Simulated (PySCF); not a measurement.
An unknown is described by computed data only.

Formula: C3H8Sn.

* UV, strongest line: among the 10 lowest singlet transitions: S2 at 7.02 eV (177 nm, f = 0.355) [TDDFT wB97X-D/def2-SVPD]
* Triplet: lowest triplet excitation (Tamm–Dancoff): 4.35 eV [TDA wB97X-D/def2-SVPD]
* Valence photoelectron: vertical ionisation energy: 9.84 eV [ΔSCF wB97X-D/def2-SVPD]
* Rotational structure: rotational constants A, B, C: 9.515, 2.280, 1.919 GHz [PBE0-D3(BJ)/def2-SVP]
* Dipole: 0.66 D [wB97X-D/def2-SVPD]
* UV, first state: lowest singlet excitation: 6.21 eV (200 nm, f = 0.003) [TDDFT wB97X-D/def2-SVPD]
* 13C NMR: chemical shifts (computed TMS as zero) by class: 135.2 (1 C), 134.1 (1 C), -9.8 (1 C) ppm [GIAO KT2/pcSseg-1 (def2-TZVP on Sn)]
* 1H NMR: chemical shifts (computed TMS as zero) by class: 6.40 (1 H), 6.24 (1 H), 5.91 (1 H), 4.93 (2 H), 0.32 (3 H) ppm [GIAO KT2/pcSseg-1 (def2-TZVP on Sn)]
* Polarisability: 79.8 au [wB97X-D/def2-SVPD]

The electronic properties come from PySCF, for the isolated species, density fitting. Levels stand in brackets. One conformer (not necessarily the lowest) at the PBE0-D3(BJ)/def2-SVP geometry, without solvent, vibrations or thermal averaging. Atoms past krypton carry effective core potentials; spin–orbit coupling is left out. Each NMR value is the plain mean over a class of atoms that symmetry, rotation or inversion makes alike.

Problem. Give a SMILES that accounts for the data.

Solution. 3 carbons fall into 3 classes; from least to most shielded: carbon bonded to C and 2 H (135.2 ppm), carbon bonded to C, Sn and H (134.1 ppm), carbon bonded to Sn and 3 H (-9.8 ppm). Hydrogen classes from least to most shielded: 1 H on a carbon bonded to C and 2 H (6.40 ppm), 1 H on a carbon bonded to C, Sn and H (6.24 ppm), 1 H on a carbon bonded to C and 2 H (5.91 ppm), 2 H on a tin bonded to 2 C and 2 H (4.93 ppm), 3 H on a carbon bonded to Sn and 3 H (0.32 ppm). By its constants the optimised geometry is an asymmetric top. Structure: SnH2Me(vinyl) (`[H][Sn]([H])([CH3])[CH]=C`). Computed isomers that give other values at the same levels: `[H][Sn]([H])([H])[CH2]C=C` (vertical ionisation energy: 8.84 eV). The assignments are read from this structure; whether some other isomer fits the data as well wasn't checked. NMR values of atoms bound to Sn lack the spin–orbit term that these neighbours bring.

Wall times with 12 atoms in the input: KT2/pcSseg-1 Sn:def2-TZVP NMR shielding, 14 s; PBE0-D3(BJ)/def2-SVP geometry optimisation, 22 s; TDDFT wB97X-D/def2-SVPD (2 runs), 26 to 57 s each. They ran on one thread (processor not recorded). Each time covers all that its run computed.
